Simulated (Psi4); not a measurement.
Psi4 was given this input:
```
memory 2 GB

molecule {
0 2
  C     1.20091201   -0.35409013   -0.26035158
  N     0.15514093    0.39416532    0.26496238
  C    -1.19676442   -0.02448973   -0.00558254
  H     1.05672953   -0.73061468   -1.25611142
  H     2.18829747   -0.05352778    0.03476338
  H     0.30544302    0.67453837    1.22592736
  H    -1.48256189   -0.93781616    0.53384176
  H    -1.29621216   -0.21507721   -1.07354631
  H    -1.88256807    0.77481933    0.27599336
}

set basis 3-21g
set reference uks

energy('tpss')
print_variables()
```

What does this run give for the dipole moment, total energy, number of basis functions, <S^2>, nuclear repulsion energy?


```
Property                          Value
-------------------------  ------------
dipole moment                    1.23 D
total energy               -133.7872 Eh
number of basis functions            39
<S^2>                             0.752
nuclear repulsion energy     78.0546 Eh
```

These values belong to the state on which the SCF converged, which isn't shown to be the lowest.

Roughly what does it cost on one core?

very roughly 30 core-seconds.
